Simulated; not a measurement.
The numbers below are computed, except where a source is named.
Mn VI, 20 electrons, occupied as [Ar] 3d2. Level of theory: scalar-relativistic Kohn-Sham, PBEsol, spin-polarised, spherical densities, finite nucleus; open shells are filled with parallel spins first; Fermi nuclear charge, rms radius 3.7057 fm (a radial shooting solver on a logarithmic mesh with Libxc functionals).

Normalised radial functions P(r) = r R(r), r in bohr:

```
   r/bohr * 3s up, o 3p up (the largest magnitude, 1.19, reaches the edge; | marks zero, & curves that meet)
 0.004343                             o  *
 0.006377                             o   *
 0.009362                             o    *
  0.01374                             |o    *
  0.02002                             |o      *
  0.02939                             |  o     *
  0.04315                             |    o  *
  0.06335                             |   *   o
    0.093                          *  |           o
   0.1365                 *           |             o
   0.2005              *              |           o
   0.2943                      *      | o
   0.4321               o             |           *
   0.6344   o                         |                          *
   0.9239     o                       |                        *
    1.356                o            |          *
    1.991                          o  | *
    2.924                             &
    4.293                             &
    6.302                             &
```

3s up: eigenvalue -166.21 eV, 2 radial nodes at r = 0.0795, 0.343 bohr, <r> = 0.820 bohr, 90 % of the charge inside 1.22 bohr. 3p up: eigenvalue -134.12 eV, 1 radial node at r = 0.312 bohr, <r> = 0.850 bohr, 90 % of the charge inside 1.29 bohr.

Timing: the run behind this took 0.14 s of wall time on one thread (processor not recorded).
